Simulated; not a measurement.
Reactions of Cl₄H₃NSi₂, SMILES `Cl[SiH2]N[Si](Cl)(Cl)Cl`.

Computed with an electronic-structure code on PBE0-D4/def2-TZVP structures; ΔE is electronic, products minus reactants. CCSD(T)/CBS is the MP2 limit (def2-TZVPP, def2-QZVPP) plus CCSD(T) − MP2 in def2-TZVPP, frozen cores. This one scheme is used for every species. Each species was taken in one conformer, which may not be the lowest.

```json
{"reaction": "`Cl[SiH2]N[Si](Cl)(Cl)Cl` + `C=C=N` → `C=C=N[SiH2]Cl` + `N[Si](Cl)(Cl)Cl`", "CCSD/CBS(def2) (kJ/mol)": "-4", "MP2/CBS(def2) (kJ/mol)": "-7", "CCSD(T)/CBS(def2) (kJ/mol)": "-3"}
{"reaction": "`Cl[SiH2]N[Si](Cl)(Cl)Cl` + `CCS` → `CCS[SiH2]Cl` + `N[Si](Cl)(Cl)Cl`", "CCSD/CBS(def2) (kJ/mol)": "5", "MP2/CBS(def2) (kJ/mol)": "1", "CCSD(T)/CBS(def2) (kJ/mol)": "4"}
{"reaction": "`Cl[SiH2]N[Si](Cl)(Cl)Cl` + `CO[SiH2]N` → `CO[SiH2]N[SiH2]Cl` + `N[Si](Cl)(Cl)Cl`", "CCSD/CBS(def2) (kJ/mol)": "-7", "MP2/CBS(def2) (kJ/mol)": "-5", "CCSD(T)/CBS(def2) (kJ/mol)": "-6"}
{"reaction": "`Cl[SiH2]N[Si](Cl)(Cl)Cl` + `BN[SiH2][SiH3]` → `BN([SiH2][SiH3])[SiH2]Cl` + `N[Si](Cl)(Cl)Cl`", "CCSD/CBS(def2) (kJ/mol)": "11", "MP2/CBS(def2) (kJ/mol)": "9", "CCSD(T)/CBS(def2) (kJ/mol)": "10"}
```

Largest T1 diagnostic: 0.015, for `C=C=N`.

Wall times of runs on species here (6 to 15 atoms): PBE0-D4/def2-TZVPP single point (10 runs), 0.6 to 6.5 s each on 2 to 4 threads, plus one NVIDIA H100 GPU for 3 of the runs; PBE0-D4/def2-TZVP vibrational analysis (4 runs), 15 s to 2 min each on 4 threads. They ran on various AMD EPYC, Arm Neoverse and Intel Xeon processors. The hosts and some GPUs were shared, and the program was a development build.
